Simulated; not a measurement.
Program: an electronic-structure code.

input.yaml

```yaml
accuracy: low
crystal:
  lattice:
    - [0.0, 5.43, 5.43]
    - [5.43, 0.0, 5.43]
    - [5.43, 5.43, 0.0]
  atoms:
    - { symbol: Si, position: [0.0202064, 0.00467291, -0.01175379] }
    - { symbol: Si, position: [0.05879396, 0.23697326, 0.09046274] }
    - { symbol: Si, position: [-0.00083294, -0.10418675, 0.61129792] }
    - { symbol: Si, position: [0.16922953, 0.06849057, 0.62006182] }
    - { symbol: Si, position: [-0.08611152, 0.63547055, 0.02768922] }
    - { symbol: Si, position: [0.20994472, 0.6149269, 0.07923837] }
    - { symbol: Si, position: [0.04481699, 0.43719984, 0.48090916] }
    - { symbol: Si, position: [0.14340738, 0.49497095, 0.69801198] }
    - { symbol: Si, position: [0.43771205, 0.11140056, -0.02779715] }
    - { symbol: Si, position: [0.64965523, 0.14431447, 0.11099224] }
    - { symbol: Si, position: [0.53982996, -0.0450683, 0.47447576] }
    - { symbol: Si, position: [0.63121957, 0.05651204, 0.63505919] }
    - { symbol: Si, position: [0.55734395, 0.52370605, -0.04113845] }
    - { symbol: Si, position: [0.52688416, 0.72315485, 0.14339519] }
    - { symbol: Si, position: [0.52856248, 0.44909147, 0.48405372] }
    - { symbol: Si, position: [0.67051919, 0.56055806, 0.59244278] }
    - { symbol: Si, position: [0.14422336, 0.82597735, 0.28814833] }
basis:
  ecutwfc: 420.0
kpoints:
  mp_grid: { grid: [2, 2, 2] }
hamiltonian:
  xc: pbe
  dispersion: d3bj
  pseudopotentials: { kind: paw, paw: { folder: soft_1 } }
scf:
  occupations: { method: fermi_dirac, width: 0.02 }
  lower_state_search: "off"
  max_iter: 79
md:
  timestep: 3.0
  n_steps: 25
  ensemble: nve
  temperature: 1260.0
  initial_velocities: maxwell_boltzmann
  seed: 503998
  friction: 0.02
  temperature_schedule: [{ n_steps: 10, end_temperature: 100.0 }]
```

Run as:

```bash
$ dft run input.yaml --threads 1 --pin off --max-ram 3072MiB --backend cpu --events-out ev --progress --plain --runs-dir out
```

Problem. Does this input run?

Solution. The program refused the input.

```
Error: invalid value for `md.friction`: only applies to ensemble: nvt_langevin or npt_langevin — drop it or switch ensemble
```

Run time: the PBE-D3(BJ) dynamics run behind this (17 atoms in its input) lasted 0.02 s of wall time on one thread of Arm Neoverse V2. The host was shared, and the program was a development build.
